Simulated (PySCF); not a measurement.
Isomers of C5H9BO2. Method: PBE0-D3(BJ)/def2-SVP geometry optimisation, gas phase (PySCF). Energies are electronic, without zero-point or thermal terms, for one conformer each. No frequencies were run at this level. Point groups hold within 0.08 Å.

Question: Rank from lowest to highest electronic energy at this level (kJ/mol).
A. `[CH3:1][B:2]([CH3:3])[C@H:4]1[CH2:5][O:6][C:7]1=[O:8]` with C1–B2–C4–C5 -160°
B. BMe2(malonaldehydate) (`CB1(C)OC=CC=O->1`)

Answer: B (0.0), A (129.7).

```tsv
SMILES	E (Eh)	E rel (kJ/mol)	dipole (D)	point group	A, B, C (MHz)
CB1(C)OC=CC=O->1	-370.61297	0.0	3.87	near Cs	3180, 1862, 1665
CB(C)[C@H]1COC1=O	-370.56356	129.7	4.14	C1	2988, 1665, 1175
```

How do the relative energies change in single points at CAM-B3LYP/def2-SVPD (no added dispersion term) on the same geometries?

```json
{"SMILES": "CB1(C)OC=CC=O->1", "PBE0-D3(BJ)/def2-SVP (kJ/mol)": "0.0", "CAM-B3LYP/def2-SVPD (kJ/mol)": "0.0", "shift": "0.0"}
{"SMILES": "CB(C)[C@H]1COC1=O", "PBE0-D3(BJ)/def2-SVP (kJ/mol)": "129.7", "CAM-B3LYP/def2-SVPD (kJ/mol)": "128.6", "shift": "-1.1"}
```

Each column counts from its own lowest isomer. The order is unchanged; the largest shift is 1.1 kJ/mol.

Wall times with 17 atoms in the input: TDDFT CAM-B3LYP/def2-SVPD (2 runs), 1.7 to 1.9 min each; PBE0-D3(BJ)/def2-SVP geometry optimisation (2 runs), 2.1 to 2.8 min each. They ran on one thread of Intel Xeon 6975P-C (where recorded). This isn't a like-for-like benchmark. Some hosts were shared with other jobs, which can slow a run.
